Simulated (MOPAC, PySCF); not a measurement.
[Zn(F)(OCH3)], neutral singlet in the gas phase. 

Cartesian coordinates (Å):
```xyz
7

Zn     0.0879     0.0659    -0.1714
F     -1.0839     0.5027    -1.3878
O      1.1705    -0.5274     1.1063
C      2.3674     0.1238     1.4589
H      3.1148     0.1818     0.6289
H      2.8507    -0.4528     2.2807
H      2.2225     1.1642     1.8429
```
Charge 0, multiplicity 1.

All levels are single points at this geometry (PBE-D3(BJ)/def2-SVP); Pople sets use spherical d functions. Orbital energies aren't observables, and empty levels follow the basis.

B3LYP/6-311+G** (LANL2DZ on Zn) in PySCF gives HOMO (eV) = -7.57.

Question: Estimate the HOMO (eV) from each of these levels: TPSSh-D3(BJ)/def2-TZVP in PySCF; BP86/6-31G* (LANL2DZ on Zn) in PySCF; M06-2X/6-31G* (LANL2DZ on Zn) in PySCF; PBE/6-31G* (LANL2DZ on Zn) in PySCF; PM6 in MOPAC.

Answer: 
```json
[
 {"level": "TPSSh-D3(BJ)/def2-TZVP in PySCF", "HOMO (eV)": "-7.00"},
 {"level": "BP86/6-31G* (LANL2DZ on Zn) in PySCF", "HOMO (eV)": "-5.86"},
 {"level": "M06-2X/6-31G* (LANL2DZ on Zn) in PySCF", "HOMO (eV)": "-8.93"},
 {"level": "PBE/6-31G* (LANL2DZ on Zn) in PySCF", "HOMO (eV)": "-5.73"},
 {"level": "PM6 in MOPAC", "HOMO (eV)": "-10.72"}
]
```
